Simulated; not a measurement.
Reactions of C2H4ClFSSi (`CC(=S)[SiH](F)Cl`).

Isolated molecules relaxed with PBE0-D4/def2-TZVP; ΔE leaves out vibrations. CCSD(T)/CBS is the MP2 limit (def2-TZVPP, def2-QZVPP) plus CCSD(T) − MP2 in def2-TZVPP, frozen cores. This one scheme is used for every species, atoms too. No spin–orbit coupling; open shells (•) take unrestricted orbitals. Spin–orbit coupling would lower the free atoms: a little for C, Cl, F, S, Si. For Ge outer-core shells are correlated without core-valence functions, so the limit isn't a true one: a few kJ/mol of doubt a bond, and 10 to 20 or more in all where bonds break to atoms. Scalar relativity is left out up to krypton. Each species was taken in one conformer, which may not be the lowest.

Q: Order these by ΔE at CCSD(T)/CBS, lowest first. (An estimate is asked.)
A. `CC(=S)[SiH](F)Cl` + `[NH2][AlH2]` → `CC(=S)[NH][AlH2]` + `F[SiH2]Cl`
B. `CC(=S)[SiH](F)Cl` + `C[SiH](S)Cl` → `C[Si@@H](Cl)S[Si@@H](F)Cl` + `CC=S`
C. `CC(=S)[SiH](F)Cl` + H₂ → `F[SiH2]Cl` + `CC=S`
D. `CC(=S)[SiH](F)Cl` + H–F → `F[SiH](F)Cl` + `CC=S`
E. `CC(=S)[SiH](F)Cl` + `[NH2][GeH3]` → `F[SiH](Cl)[NH][GeH3]` + `CC=S`
F. `CC(=S)[SiH](F)Cl` → `F[Si]Cl` + `CC=S`
G. `CC(=S)[SiH](F)Cl` → 2 C• + Cl• + F• + 4 H• + S• + Si•
H. `CC(=S)[SiH](F)Cl` + `O[SiH2]O` → `CC(=S)O[SiH2]O` + `F[SiH2]Cl`

A: D (-34.5 kcal/mol), E (-20.1 kcal/mol), B (-15.7 kcal/mol), C (-3.0 kcal/mol), A (-0.9 kcal/mol), H (+10.2 kcal/mol), F (+36.3 kcal/mol), G (+913.6 kcal/mol).

Largest T1 diagnostic: 0.017, for `CC(=S)[NH][AlH2]`.

Wall-clock times of runs on species here (2 to 12 atoms): PBE0-D4/def2-TZVPP single point (15 runs), 0.05 to 14 s each on 2 to 4 threads, plus one NVIDIA H100 GPU for 2 of the runs; PBE0-D4/def2-TZVP vibrational analysis (11 runs), 0.15 s to 8 min each on 2 to 4 threads. They ran on AMD EPYC 7R13 or Arm Neoverse V1 (where recorded). Some hosts and some GPUs were shared, so the times are rough. The program was a development build.
